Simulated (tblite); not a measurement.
Parent: `[CH3:1][C@@H:2]1[CH:3]=[C:4]([Cl:5])[CH2:6][SiH2:7]1`, C5H9ClSi.

Structures optimised with GFN2-xTB, isolated species. One conformer each, not checked by frequencies here.

```
coordinate of the parent    value
                   C1–C2  1.529 Å
                   C2–C3  1.503 Å
                   C3=C4  1.322 Å
                  C4–Cl5  1.737 Å
                   C4–C6  1.494 Å
                  C6–Si7  1.909 Å
                  C2–Si7  1.918 Å
                C1–C2–C3   110.7°
               C1–C2–Si7   114.7°
               C3–C2–Si7   103.8°
                C2–C3–C4   118.3°
               C3–C4–Cl5   122.3°
                C3–C4–C6   120.7°
               Cl5–C4–C6   116.9°
               C4–C6–Si7   103.3°
               C2–Si7–C6    93.9°
```

Question: How does the shared frame change in `[CH2:1]=[N:2][C@:3]1([CH3:4])[CH:5]=[C:6]([Cl:7])[CH2:8][SiH2:9]1` with C1–N2–C3–C4 142°, N2–C3–C5–C6 -108°, C5–C6–C8–Si9 -5°, C6–C8–Si9–C3 8°, N2–C3–Si9–C8 113°, C6H10ClNSi? Atoms pair as C1 = C4, C2 = C3, C3 = C5, C4 = C6, Cl5 = Cl7, C6 = C8, Si7 = Si9 (parent first).

Answer: 
```json
{"parent": "C1–C2", "relative": "C4–C3", "value in the relative": "1.529 Å", "change": "0.000"}
{"parent": "C2–C3", "relative": "C3–C5", "value in the relative": "1.508 Å", "change": "+0.005"}
{"parent": "C3=C4", "relative": "C5=C6", "value in the relative": "1.322 Å", "change": "0.000"}
{"parent": "C4–Cl5", "relative": "C6–Cl7", "value in the relative": "1.738 Å", "change": "+0.001"}
{"parent": "C4–C6", "relative": "C6–C8", "value in the relative": "1.494 Å", "change": "0.000"}
{"parent": "C6–Si7", "relative": "C8–Si9", "value in the relative": "1.910 Å", "change": "+0.001"}
{"parent": "C2–Si7", "relative": "C3–Si9", "value in the relative": "1.938 Å", "change": "+0.020"}
{"parent": "C1–C2–C3", "relative": "C4–C3–C5", "value in the relative": "110.9°", "change": "+0.2"}
{"parent": "C1–C2–Si7", "relative": "C4–C3–Si9", "value in the relative": "113.7°", "change": "-1.0"}
{"parent": "C3–C2–Si7", "relative": "C5–C3–Si9", "value in the relative": "103.4°", "change": "-0.4"}
{"parent": "C2–C3–C4", "relative": "C3–C5–C6", "value in the relative": "118.1°", "change": "-0.2"}
{"parent": "C3–C4–Cl5", "relative": "C5–C6–Cl7", "value in the relative": "122.5°", "change": "+0.2"}
{"parent": "C3–C4–C6", "relative": "C5–C6–C8", "value in the relative": "120.7°", "change": "0.0"}
{"parent": "Cl5–C4–C6", "relative": "Cl7–C6–C8", "value in the relative": "116.8°", "change": "-0.1"}
{"parent": "C4–C6–Si7", "relative": "C6–C8–Si9", "value in the relative": "103.6°", "change": "+0.3"}
{"parent": "C2–Si7–C6", "relative": "C3–Si9–C8", "value in the relative": "93.2°", "change": "-0.7"}
```

Of the parent's bonds, C2–Si7 changes most (+0.020 Å). Bonds of the relative outside the shared frame: C1=N2 1.254, N2–C3 1.431 Å. Point group C1 → C1.

Question: How does the shared frame change in `[CH3:1][CH2:2][O:3][C@:4]1([CH3:5])[CH:6]=[C:7]([Cl:8])[CH2:9][SiH2:10]1` with C1–C2–O3–C4 -160°, C2–O3–C4–C5 -60°, C7H13ClOSi? Atoms pair as C1 = C5, C2 = C4, C3 = C6, C4 = C7, Cl5 = Cl8, C6 = C9, Si7 = Si10 (parent first).

Answer: 
```
   parent    relative  value in the relative  change
    C1–C2       C5–C4                1.533 Å  +0.004
    C2–C3       C4–C6                1.508 Å  +0.005
    C3=C4       C6=C7                1.322 Å   0.000
   C4–Cl5      C7–Cl8                1.733 Å  -0.004
    C4–C6       C7–C9                1.493 Å  -0.001
   C6–Si7     C9–Si10                1.907 Å  -0.002
   C2–Si7     C4–Si10                1.937 Å  +0.019
 C1–C2–C3    C5–C4–C6                 108.4°    -2.3
C1–C2–Si7  C5–C4–Si10                 114.4°    -0.3
C3–C2–Si7  C6–C4–Si10                 103.1°    -0.7
 C2–C3–C4    C4–C6–C7                 118.4°    +0.1
C3–C4–Cl5   C6–C7–Cl8                 122.2°    -0.1
 C3–C4–C6    C6–C7–C9                 120.9°    +0.2
Cl5–C4–C6   Cl8–C7–C9                 116.9°     0.0
C4–C6–Si7  C7–C9–Si10                 103.3°     0.0
C2–Si7–C6  C4–Si10–C9                  93.8°    -0.1
```

Of the parent's bonds, C2–Si7 changes most (+0.019 Å). Bonds of the relative outside the shared frame: C1–C2 1.522, C2–O3 1.406, O3–C4 1.429 Å. Point group C1 → C1.

Question: How does the shared frame change in `[CH3:1][C:2](=[S:3])[C@:4]1([CH3:5])[CH:6]=[C:7]([Cl:8])[CH2:9][SiH2:10]1` with C1–C2–C4–C5 155°, C7H11ClSSi? Atoms pair as C1 = C5, C2 = C4, C3 = C6, C4 = C7, Cl5 = Cl8, C6 = C9, Si7 = Si10 (parent first).

Answer: 
```json
{"parent": "C1–C2", "relative": "C5–C4", "value in the relative": "1.529 Å", "change": "0.000"}
{"parent": "C2–C3", "relative": "C4–C6", "value in the relative": "1.504 Å", "change": "+0.001"}
{"parent": "C3=C4", "relative": "C6=C7", "value in the relative": "1.323 Å", "change": "+0.001"}
{"parent": "C4–Cl5", "relative": "C7–Cl8", "value in the relative": "1.734 Å", "change": "-0.003"}
{"parent": "C4–C6", "relative": "C7–C9", "value in the relative": "1.494 Å", "change": "0.000"}
{"parent": "C6–Si7", "relative": "C9–Si10", "value in the relative": "1.908 Å", "change": "-0.001"}
{"parent": "C2–Si7", "relative": "C4–Si10", "value in the relative": "1.952 Å", "change": "+0.034"}
{"parent": "C1–C2–C3", "relative": "C5–C4–C6", "value in the relative": "109.7°", "change": "-1.0"}
{"parent": "C1–C2–Si7", "relative": "C5–C4–Si10", "value in the relative": "111.2°", "change": "-3.5"}
{"parent": "C3–C2–Si7", "relative": "C6–C4–Si10", "value in the relative": "103.1°", "change": "-0.7"}
{"parent": "C2–C3–C4", "relative": "C4–C6–C7", "value in the relative": "119.0°", "change": "+0.7"}
{"parent": "C3–C4–Cl5", "relative": "C6–C7–Cl8", "value in the relative": "122.5°", "change": "+0.2"}
{"parent": "C3–C4–C6", "relative": "C6–C7–C9", "value in the relative": "120.5°", "change": "-0.2"}
{"parent": "Cl5–C4–C6", "relative": "Cl8–C7–C9", "value in the relative": "117.0°", "change": "+0.1"}
{"parent": "C4–C6–Si7", "relative": "C7–C9–Si10", "value in the relative": "104.0°", "change": "+0.7"}
{"parent": "C2–Si7–C6", "relative": "C4–Si10–C9", "value in the relative": "93.4°", "change": "-0.5"}
```

Of the parent's bonds, C2–Si7 changes most (+0.034 Å). Bonds of the relative outside the shared frame: C1–C2 1.491, C2=S3 1.631, C2–C4 1.481 Å. Point group C1 → C1.

Question: How does the shared frame change in `[CH3:1][C@@:2]1([CH2:3][SiH3:4])[CH:5]=[C:6]([Cl:7])[CH2:8][SiH2:9]1` with C1–C2–C3–Si4 167°, C6H13ClSi2? Atoms pair as C1 = C1, C2 = C2, C3 = C5, C4 = C6, Cl5 = Cl7, C6 = C8, Si7 = Si9 (parent first).

Answer: 
```tsv
parent	relative	value in the relative	change
C1–C2	C1–C2	1.533 Å	+0.004
C2–C3	C2–C5	1.504 Å	+0.001
C3=C4	C5=C6	1.322 Å	0.000
C4–Cl5	C6–Cl7	1.737 Å	0.000
C4–C6	C6–C8	1.493 Å	-0.001
C6–Si7	C8–Si9	1.906 Å	-0.003
C2–Si7	C2–Si9	1.924 Å	+0.006
C1–C2–C3	C1–C2–C5	109.2°	-1.5
C1–C2–Si7	C1–C2–Si9	111.8°	-2.9
C3–C2–Si7	C5–C2–Si9	103.2°	-0.6
C2–C3–C4	C2–C5–C6	118.6°	+0.3
C3–C4–Cl5	C5–C6–Cl7	122.3°	0.0
C3–C4–C6	C5–C6–C8	120.7°	0.0
Cl5–C4–C6	Cl7–C6–C8	116.9°	0.0
C4–C6–Si7	C6–C8–Si9	103.1°	-0.2
C2–Si7–C6	C2–Si9–C8	94.2°	+0.3
```

Of the parent's bonds, C2–Si7 changes most (+0.006 Å). Bonds of the relative outside the shared frame: C2–C3 1.536, C3–Si4 1.903 Å. Point group C1 → C1.

All values are computed, not measured.

Time and hardware: 5 timed runs behind this (GFN2-xTB geometry optimisation; inputs of 16 to 23 atoms) took 0.61 to 2.2 s of wall time each (median 0.93 s), on one thread of Arm Neoverse V1 or Arm Neoverse V2. The hosts were shared, so the times are rough.
